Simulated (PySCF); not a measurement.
Job file and geometry (Å, from GFN2-xTB) of an NMR shielding run on `COC[C@H]1CC[SiH2]O1`, C5H12O2Si, GIAO PBE0/pcSseg-1 NMR shielding, non-relativistic, gas phase (PySCF 2.14.0, density-fitted response routines); density fitting, a coarse starting grid and PySCF grid level 2 are the driver's defaults:

```
$ OMP_NUM_THREADS=1 python probes_run.py task.json out

{"job": {"kind": "nmr", "xc": "PBE0", "basis": "pcSseg-1"}, "charge": 0, "multiplicity": 1}
C     -3.343320    -0.361200    -0.068428
O     -2.089598     0.271656    -0.068358
C     -1.074234    -0.525449    -0.627019
C      0.232067     0.264133    -0.612028
C      0.723612     0.566925     0.806101
C      2.222013     0.851915     0.715921
Si     2.732804    -0.313807    -0.702401
O      1.217288    -0.479737    -1.293244
H     -3.670663    -0.596780    -1.088764
H     -3.320187    -1.290549     0.514335
H     -4.043806     0.336749     0.385954
H     -0.947964    -1.456800    -0.052516
H     -1.320761    -0.798505    -1.664565
H      0.070204     1.203244    -1.156901
H      0.151981     1.389561     1.233919
H      0.559743    -0.321510     1.419504
H      2.710942     0.681455     1.671443
H      2.392488     1.894636     0.446787
H      3.579814     0.314756    -1.710074
H      3.212430    -1.620015    -0.261187
```

Q: Write the output of this run.

A: 
```
coarse grid: 16672 points
cycle   1  E = -636.9389900799  dE =  1.027e+00  |g| = 8.260e-01  |ddm| = 3.876e+00
cycle   2  E = -636.7913832052  dE =  1.476e-01  |g| = 1.222e+00  |ddm| = 1.853e+00
cycle   3  E = -637.0657949270  dE = -2.744e-01  |g| = 9.545e-02  |ddm| = 1.253e+00
cycle   4  E = -637.0670942862  dE = -1.299e-03  |g| = 4.871e-02  |ddm| = 1.099e-01
cycle   5  E = -637.0676206810  dE = -5.264e-04  |g| = 1.117e-02  |ddm| = 4.868e-02
cycle   6  E = -637.0676401207  dE = -1.944e-05  |g| = 4.271e-03  |ddm| = 9.971e-03
cycle   7  E = -637.0676433767  dE = -3.256e-06  |g| = 5.684e-04  |ddm| = 3.141e-03
final grid: 154848 points
cycle   8  E = -637.1368474575  dE = -3.257e-05  |g| = 1.421e-02  |ddm| = 3.084e-02
cycle   9  E = -637.1368089803  dE =  3.848e-05  |g| = 2.043e-02  |ddm| = 2.252e-02
cycle  10  E = -637.1368855124  dE = -7.653e-05  |g| = 1.335e-03  |ddm| = 1.388e-02
cycle  11  E = -637.1368858961  dE = -3.837e-07  |g| = 1.868e-04  |ddm| = 1.365e-03
cycle  12  E = -637.1368859018  dE = -5.731e-09  |g| = 9.449e-05  |ddm| = 2.420e-04
cycle  13  E = -637.1368859034  dE = -1.593e-09  |g| = 2.644e-05  |ddm| = 1.010e-04
cycle  14  E = -637.1368859035  dE = -1.264e-10  |g| = 7.102e-06  |ddm| = 2.788e-05
converged SCF energy = -637.1368859035

GIAO shielding tensors (ppm)
atom      isotropic    diamagn.    paramagn.     s11        s22        s33       span
  0 C      124.888     241.556    -116.668     93.366     97.205    184.095     90.729
  1 O      315.105     399.829     -84.725    291.220    310.897    343.197     51.976
  2 C      103.172     247.132    -143.960     74.609     88.166    146.742     72.133
  3 C      104.870     247.103    -142.233     64.689    102.278    147.642     82.953
  4 C      152.052     251.656     -99.603    135.144    150.397    170.617     35.473
  5 C      174.610     253.341     -78.730    154.555    173.418    195.858     41.304
  6 Si     350.431     880.457    -530.026    289.774    339.748    421.771    131.997
  7 O      293.349     397.872    -104.523    244.857    279.647    355.544    110.688
  8 H       28.326      27.452       0.873     24.529     25.820     34.628     10.099
  9 H       28.354      28.359      -0.005     24.484     26.064     34.515     10.030
 10 H       27.770      27.679       0.092     23.656     25.158     34.497     10.840
 11 H       28.640      32.877      -4.237     25.701     29.325     30.893      5.192
 12 H       27.781      31.615      -3.834     23.970     28.802     30.572      6.602
 13 H       27.710      32.944      -5.235     24.167     26.723     32.239      8.072
 14 H       29.315      32.798      -3.483     23.767     29.259     34.918     11.152
 15 H       30.533      34.053      -3.520     25.199     30.379     36.020     10.821
 16 H       30.658      29.791       0.867     25.878     27.663     38.433     12.555
 17 H       30.557      30.615      -0.058     25.967     27.532     38.174     12.206
 18 H       26.667      28.713      -2.046     23.080     24.168     32.753      9.673
 19 H       26.766      29.258      -2.492     23.010     24.270     33.019     10.010
```

Q: Turn these shieldings into chemical shifts. Scale: 13C (186.93 ppm), 29Si (349.16 ppm), 1H (31.72 ppm) vs TMS; 17O (336.08 ppm) against H2O (reference shieldings calculated alike).

A: Averaging equivalent atoms: C 2: 83.8; C 3: 82.1; C 0: 62.0; C 4: 34.9; C 5: 12.3; O 7: 42.7; O 1: 21.0; Si 6: -1.3; H 18: 5.05; H 19: 4.95; H 13: 4.01; H 12: 3.94; H 8/9/10: 3.57; H 11: 3.08; H 14: 2.40; H 15: 1.18; H 17: 1.16; H 16: 1.06 ppm. Experimental scales use liquid or dissolved standards, which lie at an offset from isolated H2O (liquid H2O: subtract about 36 ppm).

Size and cost of the density-fitted run: 203 basis functions, 62 s wall time on 1 thread of an Arm Neoverse N1, shared host; peak memory 0.84 GiB.
